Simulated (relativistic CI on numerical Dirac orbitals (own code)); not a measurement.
# Forbidden transitions in Rg LXVI

These numbers are calculated, not measured: Dirac-Coulomb-Breit CI, separate exchange-only KLI orbitals for each configuration, QED by a radiative potential, unscaled Slater integrals (own radial code, finite nucleus).

Configurations in the expansion (outside the closed core [Ar] 3d10): 4s2.4p6.4d10, 4s2.4p6.4d9.4f, 4s2.4p5.4d10.4f, 4s.4p6.4d10.4f, 4s2.4p6.4d9.5s, 4s2.4p6.4d9.5p, 4s2.4p6.4d9.5d, 4s2.4p5.4d10.5s, 4s2.4p6.4d9.5f, 4s2.4p5.4d10.5p, 4s2.4p6.4d9.5g, 4s2.4p6.4d9.6s, 4s2.4p5.4d10.5d, 4s2.4p6.4d9.6p, 4s.4p6.4d10.5s, 4s2.4p5.4d10.5f, 4s2.4p6.4d9.6d, 4p6.4d10.4f2, 4p6.4d9.4f3, 4p5.4d10.4f3, 4p6.4d9.4f2.5s, 4p6.4d9.4f2.5p, 4p6.4d9.4f2.5d. Double excitations out of closed p, d and f shells are left out; levels of such configurations are missing from the list, as are those of other unlisted configurations, and high levels can miss mixing partners. These lack a partner that the ground configuration has and come out too high: 4s2.4p5.4d10.5s, 4s2.4p6.4d9.5f, 4s2.4p5.4d10.5p, 4s2.4p6.4d9.5g, 4s2.4p6.4d9.6s.

| λ vac (nm) | Lower | Upper | Type | A (s⁻¹) | log gf |
| --- | --- | --- | --- | --- | --- |
| 0.31486 | 4s2.4p6.4d9.4f 3H°_6 [8] | 4p6.4d9.4f3 3K°_8 [302] | E2 | 1.32e+06 | -7.48 |
| 0.31532 | 4s2.4p6.4d9.4f 3H°_6 [8] | 4p6.4d9.4f3 5K°_8 [288] | E2 | 4.22e+05 | -7.97 |
| 0.31564 | 4s2.4p6.4d9.4f 3H°_6 [8] | 4p6.4d9.4f3 5H°_6 [284] | E2 | 8.76e+05 | -7.77 |
| 0.31702 | 4s2.4p6.4d9.4f 3H°_6 [8] | 4p6.4d9.4f3 3K°_8 [268] | E2 | 2.41e+06 | -7.21 |
| 0.31744 | 4s2.4p6.4d9.4f 3F°_4 [10] | 4p6.4d9.4f3 3H°_6 [274] | E2 | 6.37e+06 | -6.90 |
| 0.31757 | 4s2.4p6.4d9.4f 3G°_5 [11] | 4p6.4d9.4f3 3I°_7 [275] | E2 | 7.19e+06 | -6.79 |
| 0.31782 | 4s2.4p6.4d9.4f 3H°_6 [8] | 4p6.4d9.4f3 1L°_8 [248] | E2 | 2.98e+06 | -7.12 |
| 0.31825 | 4s2.4p6.4d9.4f 3H°_6 [8] | 4p6.4d9.4f3 3L°_8 [240] | E2 | 4.50e+06 | -6.94 |
| 0.31892 | 4s2.4p6.4d9.4f 3H°_5 [4] | 4p6.4d9.4f3 3L°_7 [203] | E2 | 6.03e+06 | -6.86 |
| 0.31912 | 4s2.4p6.4d9.4f 3H°_6 [8] | 4p6.4d9.4f3 5L°_8 [217] | E2 | 1.48e+06 | -7.42 |
| 0.31955 | 4s2.4p6.4d9.4f 3G°_4 [7] | 4p6.4d9.4f3 3K°_6 [204] | E2 | 4.79e+06 | -7.02 |
| 0.47663 | 4s2.4p6.4d10 1S_0 [1] | 4s2.4p5.4d10.5f 1D_2 [139] | E2 | 5.99e+11 | -1.99 |
| 0.74095 | 4s2.4p6.4d9.4f 3H°_6 [8] | 4s2.4p6.4d9.5f 3H°_6 [82] | E2 | 1.41e+10 | -2.82 |
| 0.74179 | 4s2.4p6.4d9.4f 3H°_5 [18] | 4s2.4p6.4d9.5f 3H°_5 [97] | E2 | 1.52e+10 | -2.86 |
| 0.91262 | 4s2.4p6.4d10 1S_0 [1] | 4s2.4p6.4d9.5s 3D_2 [35] | E2 | 7.73e+09 | -3.32 |
| 1.0200 | 4s2.4p6.4d10 1S_0 [1] | 4s2.4p6.4d9.5s 1D_2 [31] | E2 | 8.46e+09 | -3.18 |
| 1.3141 | 4s2.4p6.4d9.4f 3H°_4 [14] | 4s2.4p6.4d9.5p 3F°_2 [36] | E2 | 1.88e+09 | -3.61 |
| 1.3164 | 4s2.4p6.4d9.4f 3H°_5 [4] | 4s2.4p6.4d9.5p 3F°_3 [33] | E2 | 1.63e+09 | -3.53 |
| 2.8995 | 4s2.4p6.4d10 1S_0 [1] | 4s2.4p6.4d9.4f 1D°_2 [9] | M2 | 6.55e+05 | -6.38 |
| 8.1391 | 4s2.4p6.4d9.4f 3D°_2 [5] | 4s2.4p6.4d9.4f 3G°_3 [16] | M1 | 1.36e+06 | -5.02 |
| 8.2340 | 4s2.4p6.4d9.4f 3P°_1 [3] | 4s2.4p6.4d9.4f 3F°_2 [15] | M1 | 3.00e+06 | -4.82 |
| 8.2383 | 4s2.4p6.4d9.4f 1D°_2 [9] | 4s2.4p6.4d9.4f 3F°_3 [19] | M1 | 4.88e+06 | -4.46 |
| 8.4064 | 4s2.4p6.4d9.4f 3F°_3 [6] | 4s2.4p6.4d9.4f 3G°_3 [16] | M1 | 7.26e+06 | -4.27 |
| 8.4223 | 4s2.4p6.4d9.4f 3H°_6 [8] | 4s2.4p6.4d9.4f 3H°_5 [18] | M1 | 1.99e+07 | -3.63 |
| 8.4586 | 4s2.4p6.4d9.4f 3G°_4 [7] | 4s2.4p6.4d9.4f 3G°_3 [16] | M1 | 1.60e+07 | -3.92 |
| 8.5405 | 4s2.4p6.4d9.4f 3F°_4 [10] | 4s2.4p6.4d9.4f 3G°_4 [21] | M1 | 8.18e+06 | -4.09 |
| 8.6540 | 4s2.4p6.4d9.4f 3F°_4 [10] | 4s2.4p6.4d9.4f 3F°_3 [19] | M1 | 9.64e+06 | -4.12 |
| 8.6599 | 4s2.4p6.4d9.4f 3D°_2 [5] | 4s2.4p6.4d9.4f 3F°_2 [15] | M1 | 9.47e+06 | -4.27 |
| 8.7245 | 4s2.4p6.4d9.4f 3G°_5 [11] | 4s2.4p6.4d9.4f 3G°_4 [21] | M1 | 1.41e+07 | -3.84 |
| 8.7606 | 4s2.4p6.4d9.5s 1D_2 [31] | 4s2.4p6.4d9.5s 3D_1 [34] | M1 | 2.44e+07 | -4.07 |
| 8.7942 | 4s2.4p6.4d9.4f 3H°_5 [4] | 4s2.4p6.4d9.4f 3H°_4 [14] | M1 | 1.91e+07 | -3.70 |
| 8.7996 | 4s2.4p6.4d9.4f 3D°_3 [12] | 4s2.4p6.4d9.4f 3G°_4 [21] | M1 | 2.07e+06 | -4.66 |
| 8.8954 | 4s2.4p6.4d9.4f 1D°_2 [9] | 4s2.4p6.4d9.4f 3P°_2 [17] | M1 | 9.64e+06 | -4.24 |
| 8.9202 | 4s2.4p6.4d9.4f 3D°_3 [12] | 4s2.4p6.4d9.4f 3F°_3 [19] | M1 | 9.71e+06 | -4.09 |
| 8.9632 | 4s2.4p6.4d9.4f 3F°_3 [6] | 4s2.4p6.4d9.4f 3F°_2 [15] | M1 | 1.10e+07 | -4.18 |
| 8.9972 | 4s2.4p6.4d9.4f 3F°_4 [10] | 4s2.4p6.4d9.4f 3H°_5 [18] | M1 | 6.38e+05 | -5.07 |
| 9.2016 | 4s2.4p6.4d9.4f 3G°_5 [11] | 4s2.4p6.4d9.4f 3H°_5 [18] | M1 | 4.20e+06 | -4.23 |
| 9.3122 | 4s2.4p6.4d9.4f 3G°_4 [7] | 4s2.4p6.4d9.4f 3H°_4 [14] | M1 | 3.65e+06 | -4.37 |
| 9.6957 | 4s2.4p6.4d9.4f 3D°_3 [12] | 4s2.4p6.4d9.4f 3P°_2 [17] | M1 | 4.26e+06 | -4.52 |
| 11.414 | 4s2.4p6.4d9.4f 3D°_1 [13] | 4s2.4p6.4d9.4f 3P°_2 [17] | M1 | 8.23e+06 | -4.10 |
| 23.394 | 4s2.4p6.4d9.4f 3D°_2 [5] | 4s2.4p6.4d9.4f 3D°_3 [12] | M1 | 4.54e+05 | -4.58 |
| 26.029 | 4s2.4p6.4d9.4f 3H°_4 [14] | 4s2.4p6.4d9.4f 3H°_5 [18] | M1 | 6.43e+05 | -4.14 |
| 26.935 | 4s2.4p6.4d9.4f 3G°_4 [7] | 4s2.4p6.4d9.4f 3G°_5 [11] | M1 | 5.06e+05 | -4.22 |
| 28.255 | 4s2.4p6.4d9.4f 3F°_3 [6] | 4s2.4p6.4d9.4f 3F°_4 [10] | M1 | 3.73e+05 | -4.40 |
| 29.943 | 4s2.4p6.4d9.4f 3H°_5 [4] | 4s2.4p6.4d9.4f 3H°_6 [8] | M1 | 4.41e+05 | -4.11 |

Terms are leading LS components. Brackets give the number of a level in order of energy, since labels repeat. The list gives strong lines, with weight on those to low levels, among the lowest 400 of 2658 levels, so that lines to higher ones, which can be the strongest, are missing. Levels whose partners in the same complex of configurations lie outside the list can be far off, and so can their lines. Rates are taken at the computed energies, electric ones in the length gauge.

At this charge energies of transitions that change n are usually good to better than 1 %, and those within a shell (Δn = 0) to a few per cent.

LS names give the leading component of a level, which can be under half, so a name can repeat, a term be missing and a line seem to break the LS rules.

The run behind this needed 8.1 s of wall time on one thread of Intel Xeon Platinum 8259CL (Skylake/Cascade Lake). The host was shared with other jobs.
